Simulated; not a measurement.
Stepwise reaction of `C=C[SiH](O)O` with hydrogen chloride, as a gas-phase model of exchange steps in deposition or etching. ΔE in kJ/mol; ΔG adds harmonic PBE0-D4 terms to CCSD(T)/CBS, at 1 bar.

Calculated with an electronic-structure code (gas phase, PBE0-D4/def2-TZVP geometries, no zero-point term in ΔE). CCSD(T)/CBS is the MP2 limit (def2-TZVPP, def2-QZVPP) plus CCSD(T) − MP2 in def2-TZVPP, frozen cores. This one scheme is used for every species. DFT in def2-TZVPP. B3LYP here is the variant with VWN-RPA as its local correlation; programs differ in this. Each species was taken in one conformer, which may not be the lowest.

```
step                                        reaction  PBE-D4  B3LYP-D4  ωB97M-V  CCSD(T)/CBS  ΔG(600 K)
   1    `C=C[SiH](O)O` + HCl → `C=C[SiH](O)Cl` + H₂O    -4.2       3.0      2.2          0.4        1.7
   2  `C=C[SiH](O)Cl` + HCl → `C=C[SiH](Cl)Cl` + H₂O    -2.8       4.8      3.8          0.9        3.6
```

Q: By hand: ΔE of the 2 steps together at CCSD(T)/CBS.

A: (0.4) + (0.9) = 1.3 kJ/mol, or 0.7 kJ/mol a step.

In ΔE the steps differ by no more than 0.5 kJ/mol. ΔG lies between 1.7 and 3.6 kJ/mol a step. PBE-D4 differs from CCSD(T)/CBS by -4.6 to -3.7 kJ/mol a step. Isolated molecules leave out the surface, adducts and barriers. Largest T1 diagnostic: 0.012.

Wall-clock times of runs on species here (2 to 11 atoms): PBE-D4/def2-TZVPP single point (5 runs), 0.25 to 2.1 s each; PBE0-D4/def2-TZVP vibrational analysis (5 runs), 0.8 s to 2.1 min each. They ran on 2 to 4 threads of AMD EPYC 9R45 or Arm Neoverse V2 (where recorded). Some hosts were shared, and the program was a development build.
